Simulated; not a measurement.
The actinium ion Ac19+, configuration [Xe] 4f14 5d2. Method: non-relativistic Kohn-Sham, LDA (Slater exchange, Perdew-Wang correlation), spin-unpolarised, spherical densities, point nucleus; relativity is left out, which matters for an element this heavy; computed with a radial shooting solver on a logarithmic mesh with Libxc functionals.

Radial electron density D(r) = 4 pi r^2 rho(r):

| r (bohr) | D(r) (e/bohr) |
|---|---|
| 0.0008425 | 3.897 |
| 0.001106 | 6.407 |
| 0.00144 | 10.24 |
| 0.00189 | 16.28 |
| 0.002461 | 24.94 |
| 0.00323 | 37.49 |
| 0.004207 | 53.48 |
| 0.005521 | 73.08 |
| 0.00719 | 92.61 |
| 0.009437 | 108.6 |
| 0.01229 | 115.3 |
| 0.01613 | 112.1 |
| 0.021 | 106.9 |
| 0.02757 | 113.7 |
| 0.0359 | 137.7 |
| 0.04712 | 161.6 |
| 0.06135 | 158.5 |
| 0.08053 | 139.8 |
| 0.1049 | 145.7 |
| 0.1376 | 157.7 |
| 0.1792 | 126.5 |
| 0.2352 | 99.56 |
| 0.3063 | 112.9 |
| 0.4021 | 91.48 |
| 0.5236 | 45.15 |
| 0.6872 | 26.48 |
| 0.8948 | 16.21 |
| 1.175 | 4.335 |
| 1.529 | 0.4081 |
| 2.007 | 0.009353 |

D(r) has 4 maxima, at r = 0.0128, 0.0523, 0.132, 0.319 bohr, and minima at 0.0217, 0.0872, 0.233 bohr, inside which lie 1.91, 11.38, 30.81 electrons.

Cost: the run behind this took 0.16 s of wall time on one thread (processor not recorded).
